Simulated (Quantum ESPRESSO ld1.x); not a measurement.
Cf, configuration [Rn] 5f10 7s1 7p1 (not the ground configuration). Calculated with ld1.x of Quantum ESPRESSO 7.5: scalar-relativistic Kohn-Sham, LDA (Slater exchange, Perdew-Wang correlation), spin-polarised, spherical densities, point nucleus; open shells are filled with parallel spins first.

X-ray form factor f0, the Fourier transform of the density (f0(0) = 98):

| sin(theta)/lambda (1/angstrom) | f0 (electrons) |
|---|---|
| 0.05 | 96.258 |
| 0.1 | 92.534 |
| 0.15 | 88.162 |
| 0.2 | 83.447 |
| 0.25 | 78.644 |
| 0.3 | 74.008 |
| 0.4 | 65.775 |
| 0.5 | 59.038 |
| 0.6 | 53.487 |
| 0.8 | 44.788 |
| 1 | 38.266 |
| 1.25 | 32.018 |
| 1.5 | 26.993 |
| 2 | 19.538 |

Time and hardware: the run behind this took 1.2 s (wall time) on one thread (processor not recorded).
